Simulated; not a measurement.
Species: Hs56+. Configuration: [Kr] 4d10 5s2 5p4 (not the ground configuration). Method: Dirac Kohn-Sham, BLYP, spin-unpolarised, spherical densities, point nucleus; open shells are shared between the two j in proportion to 2j + 1; computed with a radial shooting solver on a logarithmic mesh with Libxc functionals.

Unscreened Slater integrals over Kohn-Sham orbitals (cm^-1). Large and small components are both included. Empty in this configuration: 4f5/2.

integral          value
F0(5p3/2,5p3/2)  427390
F2(5p3/2,5p3/2)  224510
F0(5p3/2,5p1/2)  448790
G2(5p3/2,5p1/2)  206970
F0(5p3/2,5s1/2)  448780
G1(5p3/2,5s1/2)  271430
F0(5p3/2,4d5/2)  514140
F2(5p3/2,4d5/2)  184870
G1(5p3/2,4d5/2)   51141
G3(5p3/2,4d5/2)   52720
F0(5p3/2,4f5/2)  524760
F2(5p3/2,4f5/2)  172890
G2(5p3/2,4f5/2)   45525
G4(5p3/2,4f5/2)   45148
F0(5p1/2,5p1/2)  476520
F0(5p1/2,5s1/2)  476330
G1(5p1/2,5s1/2)  321590
F0(5p1/2,4d5/2)  558700
G3(5p1/2,4d5/2)   70202
F0(5p1/2,4f5/2)  571540
G2(5p1/2,4f5/2)   61208
F0(5s1/2,5s1/2)  476320
F0(5s1/2,4d5/2)  557880
G2(5s1/2,4d5/2)   72804
F0(5s1/2,4f5/2)  570740
G3(5s1/2,4f5/2)   59689
F0(4d5/2,4d5/2)  761040
F2(4d5/2,4d5/2)  384460
F4(4d5/2,4d5/2)  261660
F0(4d5/2,4f5/2)  794990
F2(4d5/2,4f5/2)  388690
F4(4d5/2,4f5/2)  249930
G1(4d5/2,4f5/2)  366970
G3(4d5/2,4f5/2)  260420
G5(4d5/2,4f5/2)  193540
F0(4f5/2,4f5/2)  855570
F2(4f5/2,4f5/2)  461130
F4(4f5/2,4f5/2)  303140

Cost: the run behind this took 0.13 s (wall time) on one thread (processor not recorded).
